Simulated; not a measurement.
Ideal-gas functions of CH$_{4}$F$_{2}$GeO (`FC(F)[O][GeH3]`) at 800 K and 1 bar, from a frequency run at PBE0-D4/def2-TZVP.

Molar mass 142.65 g/mol, point group C1 (symmetry number 1), electronic degeneracy 1, moments of inertia 74.241, 284.324, 305.732 u Å². Harmonic wavenumbers (cm⁻¹, unscaled): 60, 83, 140, 492, 511, 594, 609, 645, 772, 848, 868, 875, 1056, 1093, 1269, 1360, 1396, 2188, 2198, 2209, 3113.

Use S(trans) = R[1.5 ln M + 2.5 ln T − 1.1517]; rotational temperatures θ = 24.2544 K / I; S(rot) = R[ln(√π/σ · √(T³/θAθBθC)) + 1.5]; for each mode x = 1.438777 ν̃/T, S = R[x/(eˣ − 1) − ln(1 − e⁻ˣ)] and H = RT x/(eˣ − 1); 1 cm⁻¹ = 0.0119627 kJ/mol; R = 8.31446 J/(mol·K).

Problem. By hand: the entropy, in J/(mol·K).

Solution. Translation 191.2. Rotation: θ = 0.3267, 0.0853, 0.0793 K, giving 126.0. Vibration, mode by mode: 26.83, 24.14, 19.80, 9.60, 9.30, 8.15, 7.96, 7.53, 6.22, 5.57, 5.41, 5.35, 4.13, 3.92, 3.05, 2.68, 2.55, 0.82, 0.80, 0.79, 0.20, in all 154.8. Electronic 0.0. Sum 472.0 J/(mol·K).

Problem. By hand: H − E and G − E in kJ/mol, counted from the electronic energy.

Solution. Zero-point energy ½ × 22379 × 0.0119627 = 133.9; thermal vibration 59.6; translation, rotation and pV give 4 RT = 26.6. H − E = 220.1 kJ/mol, and G − E = 220.1 − 800 × 472.0/1000 = -157.5 kJ/mol.

Vibration gives 33 % of the entropy, 70.8 J/(mol·K) of it from the modes under 150 cm⁻¹: soft modes count most, and the harmonic formula is weakest for them. The sum counts one conformer and one mirror image; others add a mixing term.

Wall-clock times of runs on this molecule (9 atoms): PBE0-D4/def2-TZVP relaxation, 34 s; PBE0-D4/def2-TZVP vibrational analysis, 1.9 min. They ran on 4 threads of Arm Neoverse V2. The hosts were shared, so the times are rough. The program was a development build.
